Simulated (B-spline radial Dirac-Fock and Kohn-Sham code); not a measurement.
**Levels of muonic ¹⁸⁵Re**

Nucleus: ¹⁸⁵Re, Fermi distribution (skin thickness 2.3 fm), rms radius 5.3596 fm (measured, Angeli and Marinova 2013).

Model: the Dirac equation of a negative muon with reduced mass in the field of a spherical finite nucleus, with the Uehling potential to all orders; nuclear polarisation, deformation, hyperfine structure, self-energy, higher-order vacuum polarisation, relativistic recoil and electron screening are left out. Program: an atomic code on a B-spline grid. For strongly deformed nuclei the low levels mix with nuclear rotations, which this model lacks.

```
level  binding (keV)  point nucleus, no QED (keV)  vacuum polarisation (keV)  ⟨r⟩ (fm)
1s1/2           9384                        17220                     60.438       8.5
2s1/2           3097                         4396                     16.491      25.9
2p1/2           4058                         4396                     26.877      16.6
2p3/2           3909                         4031                     24.743      17.4
3s1/2           1503                         1912                      6.258      53.6
3p1/2           1798                         1912                      8.821      41.6
3p3/2           1759                         1803                      8.364      42.6
3d3/2           1809                         1803                      8.248      34.4
3d5/2           1779                         1772                      7.796      35.2
4d3/2           1015                         1013                      3.543      69.3
4d5/2           1002                        999.4                      3.371      70.4
4f5/2           1002                        999.4                      2.927      60.2
4f7/2          995.9                        993.1                      2.856      60.8
```

**Question.** By how much does the finite nuclear size lower the 1s binding energy?

**Answer.** By 7895 keV, 45.85 % of the point-nucleus value (point value plus vacuum polarisation less the binding energy). The 1s orbit has ⟨r⟩ = 8.5 fm.

Values without a named source are computed, but for edge energies of neutral atoms, which are taken from tables.
